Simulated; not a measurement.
Ge(NMe2)H3 (C2H9GeN), relaxed as a singlet with RKS PBE-D4/def2-SVP, starting from the GFN2-xTB geometry. Force threshold 0.02 eV/Å.

Another isomer (singlet) lies 0.59 eV lower at PBE0-D4/def2-TZVP; other spin states weren't run for this one.

Start:

```xyz
13

C    -1.3169   -0.3010    0.6033
C     1.0168   -0.8484    0.6593
Ge    0.2860    1.0892   -1.2646
N    -0.0633   -0.2819   -0.1181
H    -1.5767   -1.3316    0.8594
H    -2.1022    0.1097   -0.0302
H    -1.2800    0.2795    1.5339
H     1.9306   -0.8380    0.0665
H     1.2002   -0.3009    1.5927
H     0.7789   -1.8839    0.9176
H    -0.9402    1.2169   -2.1087
H     1.4756    0.6478   -2.0536
H     0.5912    2.4427   -0.6575
```

| step | energy (eV) | largest force component (eV/Å) | SCF passes |
| --- | --- | --- | --- |
| 1 | -60205.0900 | 0.963 | 18 |
| 2 | -60205.2369 | 0.362 | 20 |
| 3 | -60205.2484 | 0.156 | 20 |
| 4 | -60205.2495 | 0.119 | 20 |
| 5 | -60205.2499 | 0.044 | 20 |
| 6 | -60205.2501 | 0.023 | 20 |
| 7 | -60205.2502 | 0.002 | 13 |

Force components are those of the run's own axes.

End:

```xyz
13

C    -1.331   -0.301    0.595
C     1.030   -0.856    0.651
Ge    0.287    1.091   -1.277
N    -0.072   -0.320   -0.123
H    -1.602   -1.331    0.925
H    -2.151    0.060   -0.059
H    -1.326    0.340    1.516
H     1.953   -0.904    0.038
H     1.269   -0.269    1.577
H     0.799   -1.895    0.982
H    -0.971    1.264   -2.166
H     1.529    0.676   -2.107
H     0.588    2.446   -0.551
```

By distances, no bond broke or formed. The bond that changes most is Ge3–H12, from 1.49 to 1.55 Å (atoms count from 1).

No frequencies were taken in this run, so the end may be a saddle point.

Run time 19 s (2 threads of Intel Xeon Platinum 8259CL on a shared host).
